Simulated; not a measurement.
Results at the PBE0-D4/def2-TZVP geometry: size of the dipole moment (PBE/def2-TZVPP) 3.60 D; LUMO energy (PBE0/def2-TZVPP) -0.99 eV; HOMO energy (PBE0/def2-TZVPP) -7.25 eV.

Q: Which molecule gave them?
A. `CC1CCCC1`
B. `CC1(C)C(=O)C(C)(C)C1=O`
C. `CC1(C)CCC(=O)CC1=O`
D. `CCc1cccc(C(=O)O)c1`

A: C. The others give `CC1(C)C(=O)C(C)(C)C1=O`: 0.00, -1.41, -6.85; `CC1CCCC1`: 0.10, 1.14, -8.65; `CCc1cccc(C(=O)O)c1`: 2.47, -1.40, -7.30.

Wall-clock times of runs on species here: PBE0-D4/def2-TZVP relaxation (4 runs), 7 to 98 s each. They ran on one NVIDIA H100 GPU, with 2 to 5 threads of AMD EPYC 7R13. Shared hosts and GPUs; development build.
